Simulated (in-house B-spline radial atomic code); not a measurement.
Spin-orbit splittings of orbital energies (j = l + 1/2 less j = l - 1/2) and ratios of mean radii (lower j over upper j) along the 41-electron series, configuration [Kr] 4d5. Computed with a B-spline radial code for spherical atoms: Dirac-Hartree-Fock, average of the configuration, finite nuclei.

For ions that NIST doesn't list, the configuration is carried over from the isoelectronic series.

```json
{"ion": "Bk56+", "Z": "97", "splitting of 2p (eV)": "5005.57", "radius ratio of 2p": "0.79363", "splitting of 4p (eV)": "395.27", "radius ratio of 4p": "0.90741", "splitting of 4d (eV)": "77.468", "radius ratio of 4d": "0.97421"}
{"ion": "Cf57+", "Z": "98", "splitting of 2p (eV)": "?", "radius ratio of 2p": "?", "splitting of 4p (eV)": "?", "radius ratio of 4p": "?", "splitting of 4d (eV)": "?", "radius ratio of 4d": "?"}
{"ion": "Es58+", "Z": "99", "splitting of 2p (eV)": "?", "radius ratio of 2p": "?", "splitting of 4p (eV)": "?", "radius ratio of 4p": "?", "splitting of 4d (eV)": "?", "radius ratio of 4d": "?"}
{"ion": "Fm59+", "Z": "100", "splitting of 2p (eV)": "5857.15", "radius ratio of 2p": "0.77748", "splitting of 4p (eV)": "469.9", "radius ratio of 4p": "0.89999", "splitting of 4d (eV)": "90.525", "radius ratio of 4d": "0.9725"}
{"ion": "Md60+", "Z": "101", "splitting of 2p (eV)": "6169.81", "radius ratio of 2p": "0.77186", "splitting of 4p (eV)": "497.43", "radius ratio of 4p": "0.89739", "splitting of 4d (eV)": "95.23", "radius ratio of 4d": "0.97192"}
{"ion": "No61+", "Z": "102", "splitting of 2p (eV)": "6498.12", "radius ratio of 2p": "0.76613", "splitting of 4p (eV)": "526.41", "radius ratio of 4p": "0.89472", "splitting of 4d (eV)": "100.12", "radius ratio of 4d": "0.97133"}
{"ion": "Lr62+", "Z": "103", "splitting of 2p (eV)": "6842.8", "radius ratio of 2p": "0.76027", "splitting of 4p (eV)": "556.9", "radius ratio of 4p": "0.89199", "splitting of 4d (eV)": "105.2", "radius ratio of 4d": "0.97073"}
{"ion": "Rf63+", "Z": "104", "splitting of 2p (eV)": "7205.02", "radius ratio of 2p": "0.75428", "splitting of 4p (eV)": "589.01", "radius ratio of 4p": "0.88918", "splitting of 4d (eV)": "110.47", "radius ratio of 4d": "0.97013"}
{"ion": "Db64+", "Z": "105", "splitting of 2p (eV)": "7585.62", "radius ratio of 2p": "0.74815", "splitting of 4p (eV)": "622.81", "radius ratio of 4p": "0.8863", "splitting of 4d (eV)": "115.94", "radius ratio of 4d": "0.96951"}
{"ion": "Sg65+", "Z": "106", "splitting of 2p (eV)": "?", "radius ratio of 2p": "?", "splitting of 4p (eV)": "?", "radius ratio of 4p": "?", "splitting of 4d (eV)": "?", "radius ratio of 4d": "?"}
{"ion": "Bh66+", "Z": "107", "splitting of 2p (eV)": "8406.18", "radius ratio of 2p": "0.73548", "splitting of 4p (eV)": "695.85", "radius ratio of 4p": "0.8803", "splitting of 4d (eV)": "127.5", "radius ratio of 4d": "0.96826"}
{"ion": "Hs67+", "Z": "108", "splitting of 2p (eV)": "8848.54", "radius ratio of 2p": "0.72893", "splitting of 4p (eV)": "735.32", "radius ratio of 4p": "0.87718", "splitting of 4d (eV)": "133.6", "radius ratio of 4d": "0.96762"}
{"ion": "Mt68+", "Z": "109", "splitting of 2p (eV)": "9313.43", "radius ratio of 2p": "0.72223", "splitting of 4p (eV)": "776.83", "radius ratio of 4p": "0.87397", "splitting of 4d (eV)": "139.93", "radius ratio of 4d": "0.96698"}
{"ion": "Ds69+", "Z": "110", "splitting of 2p (eV)": "9802.78", "radius ratio of 2p": "0.71538", "splitting of 4p (eV)": "820.58", "radius ratio of 4p": "0.87068", "splitting of 4d (eV)": "146.48", "radius ratio of 4d": "0.96632"}
{"ion": "Rg70+", "Z": "111", "splitting of 2p (eV)": "10318.3", "radius ratio of 2p": "0.70836", "splitting of 4p (eV)": "866.7", "radius ratio of 4p": "0.86729", "splitting of 4d (eV)": "153.26", "radius ratio of 4d": "0.96566"}
{"ion": "Cn71+", "Z": "112", "splitting of 2p (eV)": "10861", "radius ratio of 2p": "0.70118", "splitting of 4p (eV)": "915.29", "radius ratio of 4p": "0.8638", "splitting of 4d (eV)": "160.28", "radius ratio of 4d": "0.96499"}
{"ion": "Fl73+", "Z": "114", "splitting of 2p (eV)": "12035.9", "radius ratio of 2p": "0.68628", "splitting of 4p (eV)": "1020.52", "radius ratio of 4p": "0.85652", "splitting of 4d (eV)": "175.05", "radius ratio of 4d": "0.96363"}
{"ion": "Mc74+", "Z": "115", "splitting of 2p (eV)": "12672.3", "radius ratio of 2p": "0.67856", "splitting of 4p (eV)": "1077.52", "radius ratio of 4p": "0.85271", "splitting of 4d (eV)": "182.82", "radius ratio of 4d": "0.96293"}
{"ion": "Lv75+", "Z": "116", "splitting of 2p (eV)": "13343.6", "radius ratio of 2p": "0.67065", "splitting of 4p (eV)": "1137.64", "radius ratio of 4p": "0.8488", "splitting of 4d (eV)": "190.85", "radius ratio of 4d": "0.96223"}
{"ion": "Ts76+", "Z": "117", "splitting of 2p (eV)": "14052.8", "radius ratio of 2p": "0.66253", "splitting of 4p (eV)": "1201.12", "radius ratio of 4p": "0.84476", "splitting of 4d (eV)": "199.14", "radius ratio of 4d": "0.96152"}
{"ion": "Og77+", "Z": "118", "splitting of 2p (eV)": "14802.4", "radius ratio of 2p": "0.65421", "splitting of 4p (eV)": "1268.16", "radius ratio of 4p": "0.84059", "splitting of 4d (eV)": "207.71", "radius ratio of 4d": "0.9608"}
```

Fill in the row of Cf57+.

splitting of 2p (eV): 5275.77; radius ratio of 2p: 0.78836; splitting of 4p (eV): 418.88; radius ratio of 4p: 0.905; splitting of 4d (eV): 81.649; radius ratio of 4d: 0.97365.

Fill in the row of Es58+.

splitting of 2p (eV): 5559.43; radius ratio of 2p: 0.78297; splitting of 4p (eV): 443.74; radius ratio of 4p: 0.90253; splitting of 4d (eV): 86; radius ratio of 4d: 0.97308.

Fill in the row of Sg65+.

splitting of 2p (eV): 7985.64; radius ratio of 2p: 0.74189; splitting of 4p (eV): 658.39; radius ratio of 4p: 0.88334; splitting of 4d (eV): 121.62; radius ratio of 4d: 0.96889.

With what power of Z does the column «splitting of 4p (eV)» change over this range?

A fit of the logarithm of its size against log Z from Z = 97 to 118 has slope 5.94. An unscreened hydrogenic electron would give 4 at low Z; screening makes the apparent power larger near the neutral end, and relativity raises it again at high Z.

Cost: 21 timed runs behind this took 0.41 to 0.97 s of wall time each (median 0.7 s), on one thread (processor not recorded).
